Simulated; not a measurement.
Several starts with the same atoms were relaxed. [Ru(O)4]+. Multiplicity 2 throughout.

Atoms are numbered as in this geometry, which each start damages in one way:

```xyz
5

Ru     0.0000     0.0000     0.0000
O      1.1167     0.6432    -0.9544
O      0.7128    -0.8190     1.1801
O     -0.9269    -0.9912    -0.8544
O     -0.9026     1.1669     0.6286
```
Charge +1, spin multiplicity 2.

A. positions of Ru1 and O4 exchanged
B. bond Ru1-O4 stretched by 1.4 A
C. all coordinates scaled by 0.88
D. positions of Ru1 and O5 exchanged
E. all coordinates scaled by 1.25

Problem. Which candidates end with the intended bonds (PBE-D3(BJ)/def2-TZVP with def2 ECPs, unrestricted)?

Solution. B, C, E. The others end as: A → formed O–O (bonds: 1 O–O, 4 O–Ru); D → formed O–O (bonds: 1 O–O, 4 O–Ru).

```csv
,first stationary point,ΔE (kcal/mol)
A,minimum,0.0
B,minimum,1.4
C,minimum,1.4
D,minimum,0.0
E,minimum,1.4
```

ΔE is the electronic energy of the final structure above the lowest one found. Bonds are judged by distance (1.2 times the sum of covalent radii, 1.32 for bridging hydrogen, 1.5 where pieces are held stiffly; atoms across a flat four-ring of two O, N, S or halogen bridges, and doubly bridged s-block atoms, are not joined). A few starts can't show that the lowest structure is among them.
Spin–orbit coupling is left out, which matters for heavy atoms. The multiplicity was held at 2; other spin states were not compared, and one may lie lower.
